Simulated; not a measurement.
Input (r2SCAN0/def2-TZVPD):

Input:
```yaml
crystal:
  periodic: [false, false, false]
  atoms:
    - {symbol: In, position_ang: [-0.00000000, -0.00000000, -2.01938987]}
    - {symbol: O, position_ang: [0.00000000, 0.00000000, 0.00000000]}
    - {symbol: In, position_ang: [0.00000000, 0.00000000, 2.01938987]}
basis:
  gaussian:
    orbitals: def2-TZVPD
hamiltonian:
  xc: {name: r2SCAN0}
total_charge: 1
magnetization: {spin_polarized: true, initial_magnetization: 1}
output: {forces: true}
```

End of the output:

```
integrals: 0.08 GiB planned
1210 factors; their error is unknown
mean field: 0.97 GiB planned
mean field evaluation 1: about -12360.6605 eV, gradient 8.9e1 eV
mean field evaluation 2: about -12143.2588 eV, gradient 1.6e2 eV
mean field evaluation 4: about -12388.3204 eV, gradient 2.5e1 eV
mean field evaluation 8: about -12390.6773 eV, gradient 3.7e-1 eV
mean field evaluation 16: about -12390.7806 eV, gradient 2.0e-4 eV
mean field -12390.78058396 eV, -455.3527876880 hartree, gradient 5.0e-5 eV, S^2 0.771640; 1 other end points of the search recorded, 0 dependent functions left out
the calculation of the forces begins
reference -12390.78059574 eV, -455.3527881207 hartree; 25, 24 occupied and 127, 128 virtual orbitals, 1210 factors
Total energy: -12390.78059574 eV, -455.3527881207 hartree
Atom 0 at    -0.000000    -0.000000    -2.019390 Å, force    -0.000000    -0.000000     0.434638 eV/Å
Atom 1 at     0.000000     0.000000     0.000000 Å, force     0.000000    -0.000000    -0.000000 eV/Å
Atom 2 at     0.000000     0.000000     2.019390 Å, force     0.000000     0.000000    -0.434638 eV/Å
Dipole moment:    -0.000000    -0.000000     0.000000 e Å
```
